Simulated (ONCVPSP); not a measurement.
Scattering properties, ONCV potential for U (Z = 92)

uranium, optimised norm-conserving Vanderbilt (ONCV), made with ONCVPSP 4.0.1 (PBE, fully relativistic). Core [Xe] 4f14 5d10, reference 5f3 6s2 6p6 6d1 7s1.75 7p0.25. Waves: 6s+7s: rc 2.10 bohr, ncon 3, nbas 7, qcut 4.8 1/bohr, 2 projectors; 6p+7p: rc 2.55 bohr, ncon 4, nbas 8, qcut 5.3 1/bohr, 2 projectors; 6d: rc 3.30 bohr, ncon 4, nbas 9, qcut 5.4 1/bohr, 2 projectors, debl 2.2 Ha; 5f: rc 1.60 bohr, ncon 4, nbas 9, qcut 9.5 1/bohr, 2 projectors, debl 2.2 Ha. Local part: polynomial inside 1.10 bohr (lpopt 5, dvloc0 0 Ha). Core correction: Teter function, fcfact 2.5, rcfact 1.15.

Open shells are filled in proportion to 2j + 1.

The phase is arctan(r·R′/R) of the radial function R(r), unwrapped; energies in Ha, scanned from -3 to 5 Ha. A pole is an energy at which the radial function vanishes at the test radius. The pseudo phase is shifted by a multiple of π to meet the all-electron one at the reference energy, and phase errors are pseudo minus all-electron; the curves can meet again beyond the range given. Levels narrower than the energy grid can be missing from the lists of poles. Where the grid stepped over a known ghost or core level, its pole and its step of π were put in at the level’s energy.

Q: For each channel, where are the poles, and over which energies does the pseudopotential scatter like the atom?

A:

| channel | radius (bohr) | reference energy (Ha) | poles, all-electron | poles, pseudo | unbroken range about the reference energy with phases within 0.05 rad | phase error 1 Ha above the reference energy (rad) |
| --- | --- | --- | --- | --- | --- | --- |
| s | 2.13 | -0.16 | -1.28 | -1.28, 4.32 | below 4.3 | -0.003 |
| p3/2 | 2.58 | -0.04 | -0.40, 3.88 | -0.40, 3.75 | below 4.9 | -0.001 |
| p1/2 | 2.58 | -0.07 | -0.89, 3.17 | -2.13, -0.89, 3.12 | -2.1 to 4.6 | -0.000 |
| d5/2 | 3.36 | -0.09 | 0.26, 2.58 | 0.26, 1.23, 2.58 | below 1.0 | -0.026 |
| d3/2 | 3.36 | -0.11 | 0.20, 2.49 | 0.20, 2.49 | below 1.6 | -0.020 |
| f7/2 | 1.63 | -0.12 | 0.99 | 0.98, 3.72 | below 3.0 | -0.001 |
| f5/2 | 1.63 | -0.15 | 0.91 | 0.90 | below 3.7 | -0.000 |

Note: ghosts flagged at negative energy: s at -266.4 eV, p3/2 at -107.6 eV, p1/2 at -58.0 eV; GHOST(+) flagged for d5/2 at 33.5 eV, d3/2 at 43.4 eV. A true bound ghost makes a file unfit for plane-wave use.

Phases in the s channel:

```json
{"E (Ha)": "-2.98", "all-electron": "1.111", "pseudo": "1.110"}
{"E (Ha)": "-2.54", "all-electron": "0.779", "pseudo": "0.779"}
{"E (Ha)": "-2.10", "all-electron": "-0.658", "pseudo": "-0.658"}
{"E (Ha)": "-1.66", "all-electron": "-1.398", "pseudo": "-1.398"}
{"E (Ha)": "-1.22", "all-electron": "-1.588", "pseudo": "-1.588"}
{"E (Ha)": "-0.78", "all-electron": "-1.690", "pseudo": "-1.690"}
{"E (Ha)": "-0.34", "all-electron": "-1.778", "pseudo": "-1.778"}
{"E (Ha)": "0.10", "all-electron": "-1.885", "pseudo": "-1.885"}
{"E (Ha)": "0.54", "all-electron": "-2.061", "pseudo": "-2.062"}
{"E (Ha)": "0.98", "all-electron": "-2.462", "pseudo": "-2.469"}
{"E (Ha)": "1.42", "all-electron": "-3.393", "pseudo": "-3.419"}
{"E (Ha)": "1.86", "all-electron": "-4.094", "pseudo": "-4.116"}
{"E (Ha)": "2.30", "all-electron": "-4.361", "pseudo": "-4.380"}
{"E (Ha)": "2.74", "all-electron": "-4.487", "pseudo": "-4.505"}
{"E (Ha)": "3.18", "all-electron": "-4.559", "pseudo": "-4.580"}
{"E (Ha)": "3.62", "all-electron": "-4.608", "pseudo": "-4.635"}
{"E (Ha)": "4.06", "all-electron": "-4.644", "pseudo": "-4.682"}
{"E (Ha)": "4.50", "all-electron": "-4.673", "pseudo": "-4.736"}
{"E (Ha)": "4.94", "all-electron": "-4.698", "pseudo": "-4.830"}
```

The phases are scanned on a grid, which can step over a narrow ghost, so a range of agreement may be shorter than given.

Time and hardware: the ONCVPSP run behind this took 9.7 s of wall time on one thread (processor not recorded).
